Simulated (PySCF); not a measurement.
## Lu(III) with different ligands

Computed with PySCF 2.14.0, r2SCAN, def2-SVP on the ligands, density fitting, scalar-relativistic core potentials, no spin-orbit coupling, vacuum. The metal has lcecp-1-SVP with ECP60. Each complex is relaxed within the symmetry of a template of the same shape. Distances are means of the shortest metal–ligand contacts, charges and spins Mulliken's; removal energies are rigid, with the ligand's formal charge and no counterpoise, so too large; for an anion taken off a cation in vacuum most of it is the attraction of opposite charges, and multiply charged cations can part far more cheaply with an electron moved from ligand to metal. lcecp potentials hold a fixed number of 4f electrons in the core, out of states, spins and gaps. Ligands: amd formamidinate.

Question: Order these by the energy to remove one first-named ligand, lowest first.
A. Lu(OH)3
B. Lu(CN)3
C. Lu(amd)3

Answer: B (9.18), C (9.44), A (11.63).

Question: What else do they give?

Answer: 
```csv
complex,point group,M–first ligand (Å),charge on M (e),dipole (D),removal of one first-named ligand (eV),unstable modes (below −25 cm⁻¹)
Lu(CN)3,D3h,2.295,1.34,0.00,9.18,not given
Lu(amd)3,D3,2.340,0.93,0.00,9.44,not given
Lu(OH)3,D3h,2.003,0.99,0.02,11.63,not given
```

Moved off a saddle point of the template and relaxed again: Lu(amd)3. One start shape was tried for each, so a minimum needn't be the lowest isomer.

Cost: 9 timed runs behind this (inputs of 7 to 19 atoms) needed 2.4 s to 3 min of wall time each (median 32 s), on 2 to 4 threads of various AMD EPYC, Arm Neoverse and Intel Xeon processors. The hosts were shared with other jobs, which can slow a run.
